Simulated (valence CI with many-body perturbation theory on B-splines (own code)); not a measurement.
E1 transitions of Ac⁵⁸⁺

Level of theory: valence CI with perturbative core correlation (CI+MBPT): three valence electrons over a frozen Dirac-Fock core [Ar] 3d10, radial functions for each j: 11 s, 11 p, 9 d, 7 f, 5 g, 2 h, 1 i, with the one-electron correlation potential Σ1 (screened to all orders), the two-electron term Σ2, the three-electron term Σ3, Breit, model QED; selected single and double excitations, second order for the rest (own B-spline code, finite nucleus).

The last digits are not significant, and no measured levels were compared; by estimate large intervals hold to a few tenths of a per cent, small ones and those within an open d or f shell to about a per cent.

Lines 201 to 250 of 281 in falling wavelength, among levels below 1099.7 eV, chosen from the strongest by gf and those to the six lowest levels. Wavelengths and rates use the calculated energies. Electric multipoles are in the length gauge, E1 and E2 with the static RPA response of the core. Weak lines are less certain than strong ones. Lines between different terms over intervals too small for the method are left out, as are lines whose strength nearly cancels. The highest levels of a list are the least certain.

Levels are named by their leading jj configuration (3d3/2^4 stands for four electrons in 3d with j = 3/2), which in mixed levels can hold well under half, so a name can repeat and another be missing. Letters in brackets count levels of one name in rising energy.

```csv
λ vac (nm),Upper,Lower,A (s⁻¹),S (a.u.) with core polarisation,S without
2.588,(4s 4p1/2 4d3/2) J=1/2,(4s 4p1/2^2) J=1/2,4.49e+12,7.68e-02,8.08e-02
2.587,(4p1/2 4p3/2 4d3/2) J=5/2 [b],(4p1/2^2 4p3/2) J=3/2,3.27e+12,1.68e-01,1.77e-01
2.585,(4p1/2 4p3/2 4d3/2) J=1/2 [b],(4p1/2^2 4p3/2) J=3/2,3.92e+12,6.68e-02,7.04e-02
2.579,(4s^2 4d3/2) J=3/2,(4s^2 4p1/2) J=1/2,4.68e+12,1.58e-01,1.67e-01
2.577,(4s 4p3/2 4d3/2) J=3/2 [a],(4s 4p1/2 4p3/2) J=3/2 [a],2.86e+12,9.65e-02,1.02e-01
2.576,(4s 4p3/2 4d3/2) J=1/2 [a],(4s 4p1/2 4p3/2) J=3/2 [a],3.13e+12,5.29e-02,5.57e-02
2.576,(4s 4p3/2 4d3/2) J=1/2 [b],(4s 4p1/2 4p3/2) J=1/2,3.49e+12,5.89e-02,6.20e-02
2.575,(4s 4p3/2 4d3/2) J=5/2 [a],(4s 4p1/2 4p3/2) J=3/2 [a],1.55e+12,7.86e-02,8.28e-02
2.573,(4s 4p1/2 4d3/2) J=3/2 [b],(4s 4p1/2^2) J=1/2,5.13e+12,1.72e-01,1.81e-01
2.565,(4s 4p3/2 4d3/2) J=5/2 [b],(4s 4p1/2 4p3/2) J=3/2 [b],2.73e+12,1.36e-01,1.44e-01
2.563,(4s 4p3/2 4d3/2) J=1/2 [b],(4s 4p1/2 4p3/2) J=3/2 [b],2.36e+11,3.92e-03,4.13e-03
2.553,(4p1/2^2 4d3/2) J=3/2,(4s^2 4p3/2) J=3/2,3.22e+08,1.06e-05,1.11e-05
2.545,(4s 4d3/2^2) J=5/2,(4s 4p1/2 4d3/2) J=5/2,3.32e+12,1.62e-01,1.71e-01
2.532,(4s 4d3/2^2) J=3/2,(4s 4p1/2 4d3/2) J=3/2 [a],3.17e+12,1.02e-01,1.07e-01
2.528,(4s 4p3/2 4d3/2) J=3/2 [b],(4s 4p1/2 4p3/2) J=5/2,9.55e+09,3.05e-04,3.21e-04
2.486,(4s 4p3/2 4d3/2) J=5/2 [b],(4s 4p1/2 4p3/2) J=5/2,8.75e+10,3.98e-03,4.19e-03
2.471,(4s 4p3/2 4d3/2) J=3/2 [b],(4s 4p1/2 4p3/2) J=3/2 [a],2.78e+10,8.27e-04,8.71e-04
2.432,(4s 4p3/2 4d5/2) J=5/2 [a],(4s 4p1/2 4p3/2) J=3/2 [b],1.86e+10,7.94e-04,8.35e-04
2.430,(4s 4p3/2 4d3/2) J=5/2 [b],(4s 4p1/2 4p3/2) J=3/2 [a],2.64e+09,1.12e-04,1.19e-04
2.429,(4s 4p3/2 4d3/2) J=1/2 [b],(4s 4p1/2 4p3/2) J=3/2 [a],1.79e+07,2.53e-07,2.75e-07
2.394,(4s 4p3/2 4d5/2) J=3/2 [a],(4s 4p1/2 4p3/2) J=3/2 [b],1.10e+11,2.97e-03,3.13e-03
2.361,(4s 4p3/2 4d5/2) J=5/2 [a],(4s 4p1/2 4p3/2) J=5/2,3.91e+10,1.52e-03,1.60e-03
2.329,(4s 4p3/2 4d5/2) J=7/2 [a],(4s 4p1/2 4p3/2) J=5/2,1.90e+11,9.49e-03,1.00e-02
2.326,(4s 4p3/2 4d5/2) J=1/2,(4s 4p1/2 4p3/2) J=3/2 [b],8.76e+10,1.09e-03,1.14e-03
2.325,(4s 4p3/2 4d5/2) J=3/2 [a],(4s 4p1/2 4p3/2) J=5/2,8.78e+08,2.18e-05,2.31e-05
2.317,(4s 4p1/2 4d5/2) J=3/2,(4s 4p1/2^2) J=1/2,2.72e+11,6.68e-03,7.04e-03
2.311,(4s 4p3/2 4d5/2) J=5/2 [a],(4s 4p1/2 4p3/2) J=3/2 [a],4.62e+08,1.69e-05,1.77e-05
2.304,(4s 4p3/2 4d5/2) J=3/2 [b],(4s 4p1/2 4p3/2) J=3/2 [b],1.29e+08,3.12e-06,3.33e-06
2.286,(4s 4p3/2 4d5/2) J=5/2 [b],(4s 4p1/2 4p3/2) J=3/2 [b],2.30e+10,8.13e-04,8.56e-04
2.283,(4s 4p3/2 4d5/2) J=7/2 [b],(4s 4p1/2 4p3/2) J=5/2,3.01e+09,1.42e-04,1.49e-04
2.276,(4s 4p3/2 4d5/2) J=3/2 [a],(4s 4p1/2 4p3/2) J=3/2 [a],2.91e+10,6.77e-04,7.13e-04
2.260,(4p1/2^2 4d5/2) J=5/2,(4s^2 4p3/2) J=3/2,3.58e+07,1.22e-06,1.30e-06
2.241,(4s 4p3/2 4d5/2) J=3/2 [b],(4s 4p1/2 4p3/2) J=5/2,1.94e+10,4.31e-04,4.52e-04
2.223,(4s 4p3/2 4d5/2) J=5/2 [b],(4s 4p1/2 4p3/2) J=5/2,3.07e+10,1.00e-03,1.05e-03
2.215,(4s 4p3/2 4d5/2) J=1/2,(4s 4p1/2 4p3/2) J=3/2 [a],4.08e+09,4.38e-05,4.63e-05
2.195,(4s 4p3/2 4d5/2) J=3/2 [b],(4s 4p1/2 4p3/2) J=3/2 [a],6.39e+09,1.33e-04,1.41e-04
2.179,(4s 4p3/2 4d5/2) J=5/2 [b],(4s 4p1/2 4p3/2) J=3/2 [a],2.46e+10,7.53e-04,7.94e-04
2.023,(4s 4p1/2 4f5/2) J=5/2 [a],(4s^2 4p3/2) J=3/2,7.82e+07,1.92e-06,2.02e-06
1.988,(4p1/2^2 4f5/2) J=5/2,(4s 4p1/2 4p3/2) J=3/2 [b],1.38e+09,3.21e-05,3.38e-05
1.977,(4s 4p1/2 4f5/2) J=5/2 [b],(4s^2 4p3/2) J=3/2,7.65e+08,1.75e-05,1.84e-05
1.975,(4s 4p1/2 4f5/2) J=3/2,(4s^2 4p3/2) J=3/2,1.99e+09,3.02e-05,3.17e-05
1.940,(4p1/2^2 4f5/2) J=5/2,(4s 4p1/2 4p3/2) J=5/2,8.28e+08,1.79e-05,1.88e-05
1.921,(4s 4p1/2 4f7/2) J=5/2,(4s^2 4p3/2) J=3/2,3.23e+08,6.78e-06,7.11e-06
1.906,(4p1/2^2 4f5/2) J=5/2,(4s 4p1/2 4p3/2) J=3/2 [a],4.73e+07,9.71e-07,1.02e-06
1.885,(4p1/2^2 4f7/2) J=7/2,(4s 4p1/2 4p3/2) J=5/2,5.49e+08,1.45e-05,1.52e-05
1.853,(4p1/2 4p3/2^2) J=3/2,(4s 4p1/2^2) J=1/2,1.52e+09,1.92e-05,2.02e-05
1.841,(4p3/2^3) J=3/2,(4s 4p1/2 4p3/2) J=3/2 [b],5.17e+08,6.37e-06,6.61e-06
1.832,(4s 4p3/2^2) J=1/2,(4s^2 4p1/2) J=1/2,8.18e+09,4.97e-05,5.20e-05
1.821,(4p1/2 4p3/2^2) J=1/2,(4s 4p1/2^2) J=1/2,7.06e+09,4.21e-05,4.40e-05
1.821,(4s 4p3/2^2) J=3/2,(4s^2 4p1/2) J=1/2,1.45e+07,1.73e-07,1.85e-07
```

Time and hardware: the run behind this needed 81 s on one thread of Intel Xeon 6975P-C (Granite Rapids). The host was shared with other jobs, which can slow a run.
